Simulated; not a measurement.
Calculated with an electronic-structure code (gas phase, PBE0-D4/def2-TZVP geometries, no zero-point term in ΔE). CCSD(T)/CBS adds triple-zeta CCSD(T) − MP2 to the extrapolated MP2 energy (def2 sets, frozen cores). This one scheme is used for every species. DFT in def2-TZVPP. B3LYP here is the variant with VWN-RPA as its local correlation; programs differ in this. One conformer a species, not always the lowest.

`FBOCS` + H–F → `FBOCF` + H₂S  (substitution at a C–S bond)

```csv
level,ΔE (kcal/mol)
BLYP-D4,1.7
B3LYP-D4,1.3
BLYP,-0.6
MP2/def2-QZVPP,5.4
```

Q: What does CCSD(T)/CBS give? (An estimate is asked.)

A: the program gave: +3.7 kcal/mol. The listed levels differ from it by -2.0, -2.4, -4.3, 1.7 kcal/mol.

Largest T1 diagnostic among the species: 0.013.

Leaving LDA and LC-ωPBE aside and taking each functional with its dispersion term where it has one, the values, not all of them listed here, spread over 3.9 kcal/mol, from CAM-B3LYP-D4 to revPBE-D4. At CCSD(T), def2-SVP lies −6.0 kcal/mol from the extrapolated value and def2-TZVPP −1.6 kcal/mol.

CCSD(T)/CBS has its own doubt, a few kJ/mol and more with outer-core shells, so smaller differences from it don't rank the levels.

Wall times of runs on species here (2 to 9 atoms): revPBE-D4/def2-TZVPP single point (4 runs), 0.15 to 3.8 s each; PBE0-D4/def2-TZVP vibrational analysis (4 runs), 1.2 s to 5.4 min each. They ran on 2 threads of Arm Neoverse N1 or Intel Xeon Platinum 8259CL (where recorded). Some hosts were shared, and the program was a development build.
